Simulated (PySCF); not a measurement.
Radial density of Fm(2+) (fermium, charge +2)

r2SCAN, [Rn] 5f11 7s1, one real determinant (an excited configuration). Calculation: PySCF 2.14, in cc-pVDZ-X2C (9s8p6d4f1g, 100 functions); the spin-free X2C one-electron Hamiltonian (Gaussian nucleus).

```csv
r (bohr),4πr²ρ (e/bohr),4πr²(ρα − ρβ)
0.0111,137.6,0.0010
0.0187,136.9,0.0032
0.0314,196.1,0.0089
0.0529,171.7,0.0089
0.0889,184.7,0.1404
0.150,147.1,0.6737
0.252,147.3,0.7482
0.423,62.52,0.2369
0.712,45.94,3.1647
1.20,18.39,2.2035
2.01,4.136,0.4392
3.39,0.4814,0.3754
5.70,0.04044,0.0402
9.59,0.0005812,0.0006
```

Densities and radii are taken from the X2C orbitals without a picture-change correction, which distorts them close to the nucleus.

⟨L²⟩ = 34.02 against 42 for a pure I term, so this real determinant mixes terms. Spin-orbit coupling, absent here, splits the open shell strongly.
